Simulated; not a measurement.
Relaxation of SbBr3 (intended: SMILES [Br][Sb]([Br])[Br]; all coordinates scaled by 0.88). Method: B3LYP (VWN5)/def2-TZVP with def2 ECPs, restricted as run.

Input:
```yaml
crystal:
  periodic: [false, false, false]
  atoms:
    - { symbol: Sb, position_ang: [0.0041, 0.002, 0.8626] }
    - { symbol: Br, position_ang: [0.4578, -1.8719, -0.2886] }
    - { symbol: Br, position_ang: [1.3933, 1.3293, -0.2981] }
    - { symbol: Br, position_ang: [-1.8552, 0.5406, -0.276] }
basis:
  gaussian: { orbitals: def2-TZVP }
hamiltonian:
  xc: b3lyp5
magnetization:
  spin_polarized: false
relax:
  f_tol: 0.004
  max_steps: 150
  escape_saddle: false
```

Output:

```
[...]
integrals: 0.17 GiB planned
1675 factors; their error is unknown
mean field: 1.79 GiB planned
mean field evaluation 1: about -216667.2465 eV, gradient 1.5e1 eV
mean field evaluation 2: about -216667.2225 eV, gradient 1.5e1 eV
mean field evaluation 4: about -216667.7695 eV, gradient 7.4e-1 eV
mean field evaluation 8: about -216668.9251 eV, gradient 6.5e-1 eV
mean field evaluation 16: about -216668.9254 eV, gradient 5.1e-5 eV
mean field -216668.92543801 eV, -7962.4361463743 hartree, gradient 5.1e-5 eV, S^2 0.000000; 0 other end points of the search recorded, 0 dependent functions left out
the calculation of the forces begins
reference -216668.92567659 eV, -7962.4361551419 hartree; 64, 64 occupied and 130, 130 virtual orbitals, 1675 factors
relax step   1: F+E_penalty+E_count = -216668.92543801 eV  Δ(F+E_penalty+E_count) = +0.000e0 eV  max|allowed force component| = 8.310e0 eV/Å  Δτ_max = 0.0000 Å  (26 SCF iters, accepted)
these checks for a lower state are left out or cut short: starts, cluster_reference, orbital_swaps, neighbouring_geometries, increment
integrals: 0.17 GiB planned
1675 factors; their error is unknown
mean field: 1.76 GiB planned
mean field -216671.02347586 eV, -7962.5132478431 hartree, gradient 1.1e-5 eV, S^2 0.000000; 0 other end points of the search recorded, 0 dependent functions left out
the calculation of the forces begins
reference -216671.02372306 eV, -7962.5132569278 hartree; 64, 64 occupied and 130, 130 virtual orbitals, 1675 factors
relax step   2: F+E_penalty+E_count = -216671.02347586 eV  Δ(F+E_penalty+E_count) = -2.098e0 eV  max|allowed force component| = 3.859e-1 eV/Å  Δτ_max = 0.1945 Å  (34 SCF iters, accepted)
these checks for a lower state are left out or cut short: starts, cluster_reference, orbital_swaps, neighbouring_geometries, increment
integrals: 0.17 GiB planned
1675 factors; their error is unknown
mean field: 1.74 GiB planned
mean field evaluation 32: about -216671.0956 eV, gradient 1.3e-5 eV
mean field -216671.09564297 eV, -7962.5158999356 hartree, gradient 1.3e-5 eV, S^2 0.000000; 0 other end points of the search recorded, 0 dependent functions left out
the calculation of the forces begins
reference -216671.09589659 eV, -7962.5159092561 hartree; 64, 64 occupied and 130, 130 virtual orbitals, 1675 factors
relax step   3: F+E_penalty+E_count = -216671.09564297 eV  Δ(F+E_penalty+E_count) = -7.217e-2 eV  max|allowed force component| = 4.906e-1 eV/Å  Δτ_max = 0.1944 Å  (35 SCF iters, accepted)
these checks for a lower state are left out or cut short: starts, cluster_reference, orbital_swaps, neighbouring_geometries, increment
integrals: 0.17 GiB planned
1675 factors; their error is unknown
mean field: 1.75 GiB planned
mean field -216671.11798639 eV, -7962.5167210412 hartree, gradient 1.6e-5 eV, S^2 0.000000; 0 other end points of the search recorded, 0 dependent functions left out
the calculation of the forces begins
reference -216671.11823828 eV, -7962.5167302978 hartree; 64, 64 occupied and 130, 130 virtual orbitals, 1675 factors
relax step   4: F+E_penalty+E_count = -216671.11798639 eV  Δ(F+E_penalty+E_count) = -2.234e-2 eV  max|allowed force component| = 1.365e-1 eV/Å  Δτ_max = 0.0867 Å  (30 SCF iters, accepted)
these checks for a lower state are left out or cut short: starts, cluster_reference, orbital_swaps, neighbouring_geometries, increment
integrals: 0.17 GiB planned
1675 factors; their error is unknown
mean field: 1.75 GiB planned
mean field -216671.11896467 eV, -7962.5167569922 hartree, gradient 9.1e-6 eV, S^2 0.000000; 0 other end points of the search recorded, 0 dependent functions left out
the calculation of the forces begins
reference -216671.11921668 eV, -7962.5167662537 hartree; 64, 64 occupied and 130, 130 virtual orbitals, 1675 factors
relax step   5: F+E_penalty+E_count = -216671.11896467 eV  Δ(F+E_penalty+E_count) = -9.783e-4 eV  max|allowed force component| = 4.562e-3 eV/Å  Δτ_max = 0.0127 Å  (31 SCF iters, accepted)
these checks for a lower state are left out or cut short: starts, cluster_reference, orbital_swaps, neighbouring_geometries, increment
integrals: 0.17 GiB planned
1675 factors; their error is unknown
mean field: 1.75 GiB planned
mean field -216671.11896987 eV, -7962.5167571836 hartree, gradient 1.2e-5 eV, S^2 0.000000; 0 other end points of the search recorded, 0 dependent functions left out
the calculation of the forces begins
reference -216671.11922193 eV, -7962.5167664463 hartree; 64, 64 occupied and 130, 130 virtual orbitals, 1675 factors
relax step   6: F+E_penalty+E_count = -216671.11896987 eV  Δ(F+E_penalty+E_count) = -5.209e-6 eV  max|allowed force component| = 6.297e-5 eV/Å  Δτ_max = 0.0009 Å  (34 SCF iters, accepted)
integrals: 0.17 GiB planned
1675 factors; their error is unknown
mean field: 1.75 GiB planned
mean field evaluation 64: about -216669.9548 eV, gradient 7.9e-1 eV
mean field -216671.11896987 eV, -7962.5167571835 hartree, gradient 1.2e-5 eV, S^2 0.000000; 1 other end points of the search recorded, 0 dependent functions left out
the calculation of the forces begins
reference -216671.11922193 eV, -7962.5167664463 hartree; 64, 64 occupied and 130, 130 virtual orbitals, 1675 factors
Total energy: -216671.11922193 eV, -7962.5167664463 hartree
Atom 0 at     0.005651     0.001108     0.898150 Å, force     0.000000    -0.000007    -0.000043 eV/Å
Atom 1 at     0.526979    -2.167098    -0.300042 Å, force     0.000015    -0.000062     0.000017 eV/Å
Atom 2 at     1.610066     1.540993    -0.311474 Å, force     0.000048     0.000048     0.000012 eV/Å
Atom 3 at    -2.142696     0.624997    -0.286734 Å, force    -0.000063     0.000020     0.000014 eV/Å
Dipole moment:     0.003084     0.000599     0.489884 e Å
```

Vibrations at the relaxed geometry, end of the output:

```
these checks for a lower state are left out or cut short: stability, starts, cluster_reference, orbital_swaps, neighbouring_geometries, increment
integrals: 0.17 GiB planned
1675 factors; their error is unknown
mean field: 1.75 GiB planned
mean field -216671.11896168 eV, -7962.5167568824 hartree, gradient 8.3e-7 eV, S^2 0.000000; 0 other end points of the search recorded, 0 dependent functions left out
the calculation of the forces begins
reference -216671.11921373 eV, -7962.5167661453 hartree; 64, 64 occupied and 130, 130 virtual orbitals, 1675 factors
Total energy: -216671.11922232 eV, -7962.5167664609 hartree
Atom 0 at     0.005651     0.001108     0.898150 Å, force     0.000002    -0.000008    -0.000048 eV/Å
Atom 1 at     0.526979    -2.167098    -0.300042 Å, force     0.000015    -0.000060     0.000019 eV/Å
Atom 2 at     1.610066     1.540993    -0.311474 Å, force     0.000045     0.000047     0.000014 eV/Å
Atom 3 at    -2.142696     0.624997    -0.286734 Å, force    -0.000061     0.000021     0.000015 eV/Å
Dipole moment:     0.003083     0.000599     0.489883 e Å
Vibrations: 72.56 72.58 95.54 236.29 236.32 244.23 cm⁻¹, zero-point energy 0.059359 eV
```

Outcome: the intended bonds are there; minimum. Bonds are judged by distance (1.2 times the sum of covalent radii, 1.32 for bridging hydrogen, 1.5 where pieces are held stiffly; atoms across a flat four-ring of two O, N, S or halogen bridges, and doubly bridged s-block atoms, are not joined).
